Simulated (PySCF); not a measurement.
C7H7O, charge -1, singlet, geometry from GFN2-xTB of the parent state (a state made from the parent by changing its charge); HF/6-31G (PySCF).

PySCF was given this input:
```python
from pyscf import gto, scf

mol = gto.M(
    atom='''
C    -2.774855   -0.313972   -0.097954
C    -1.297923   -0.138731   -0.036229
C    -0.455407   -1.262716    0.023569
C     0.900400   -1.132818    0.065969
C     1.538052    0.171230    0.051171
O     2.766987    0.306144    0.089950
C     0.635463    1.305806   -0.013121
C    -0.717776    1.139315   -0.054411
H    -3.103074   -1.072292    0.611357
H    -3.064676   -0.655148   -1.093716
H    -3.293680    0.619017    0.106761
H    -0.905899   -2.246078    0.036471
H     1.547925   -1.995488    0.113001
H     1.082270    2.288580   -0.025852
H    -1.366485    2.003572   -0.101598
''',
    basis='6-31g',
    charge=-1,
    spin=0,
    verbose=4,
)

mf = scf.RHF(mol)
mf.kernel()
mf.analyze()
```

It wrote (shortened):

```
PySCF version 2.14.0

[INPUT] verbose = 4
[INPUT] num. atoms = 15
[INPUT] num. electrons = 58
[INPUT] charge = -1
[INPUT] spin (= nelec alpha-beta = 2S) = 0
[INPUT] symmetry False subgroup None
[INPUT] Mole.unit = angstrom
[INPUT] Symbol           X                Y                Z      unit          X                Y                Z       unit  Magmom
[...]
nuclear repulsion = 332.839892668728
number of shells = 54
number of NR pGTOs = 204
number of NR cGTOs = 86
basis = 6-31g
ecp = {}

******** <class 'pyscf.scf.hf.RHF'> ********
method = RHF
initial guess = minao
damping factor = 0
level_shift factor = 0
DIIS = <class 'pyscf.scf.diis.CDIIS'>
diis_start_cycle = 1
diis_space = 8
diis_damp = 0
SCF conv_tol = 1e-09
SCF conv_tol_grad = None
SCF max_cycles = 50
direct_scf = True
direct_scf_tol = 1e-13
Set gradient conv threshold to 3.16228e-05
Initial guess from minao.
init E= -346.160300605963
[...]
cycle= 1 E= -343.706948240947  delta_E= 2.45  |g|= 0.765  |ddm|=  3.9
[...]
cycle= 2 E= -343.804134139249  delta_E= -0.0972  |g|= 0.566  |ddm|= 2.11
[...]
cycle= 3 E= -343.865876797303  delta_E= -0.0617  |g|= 0.0728  |ddm|= 0.998
[...]
cycle= 4 E= -343.868379908092  delta_E= -0.0025  |g|= 0.02  |ddm|= 0.179
[...]
cycle= 5 E= -343.868603845608  delta_E= -0.000224  |g|= 0.00844  |ddm|= 0.0527
[...]
cycle= 6 E= -343.868708053454  delta_E= -0.000104  |g|= 0.00408  |ddm|= 0.0438
[...]
cycle= 7 E= -343.868730476637  delta_E= -2.24e-05  |g|= 0.00144  |ddm|= 0.0218
[...]
cycle= 8 E= -343.868731860143  delta_E= -1.38e-06  |g|= 0.000416  |ddm|= 0.00441
[...]
cycle= 9 E= -343.868731996232  delta_E= -1.36e-07  |g|= 0.000146  |ddm|= 0.00139
[...]
cycle= 10 E= -343.868732006039  delta_E= -9.81e-09  |g|= 4.18e-05  |ddm|= 0.000382
[...]
cycle= 11 E= -343.868732006898  delta_E= -8.59e-10  |g|= 9.92e-06  |ddm|= 0.000133
[...]
Extra cycle  E= -343.868732006929  delta_E= -3.09e-11  |g|= 5.51e-06  |ddm|= 1.91e-05
converged SCF energy = -343.868732006929
**** SCF Summaries ****
Total Energy =                        -343.868732006928894
Nuclear Repulsion Energy =             332.839892668727998
One-electron Energy =                -1137.317804509753842
Two-electron Energy =                  460.609179834096949
Two-electron Coulomb Energy =          507.898206747887627
DFT Exchange-Correlation Energy =      -47.289026913790678
HOMO-LUMO gap [eV] =                    10.392672464596668
**** MO energy ****
[...]
 ** Mulliken pop on meta-lowdin orthogonal AOs  **
 ** Mulliken pop  **
 ** Mulliken atomic charges  **
charge of    0C =     -0.27913
charge of    1C =     -0.12693
charge of    2C =     -0.10215
charge of    3C =     -0.24745
charge of    4C =      0.31293
charge of    5O =     -0.71817
charge of    6C =     -0.25611
charge of    7C =     -0.09997
charge of    8H =      0.07499
charge of    9H =      0.07214
charge of   10H =      0.07724
charge of   11H =      0.06884
charge of   12H =      0.07774
charge of   13H =      0.07706
charge of   14H =      0.06897

WARN: System has nonzero charge -1; the dipole moment is origin-dependent.
Location of origin: [0. 0. 0.]

Dipole moment(X, Y, Z, Debye): -6.94360, -0.81382, -0.23196
```
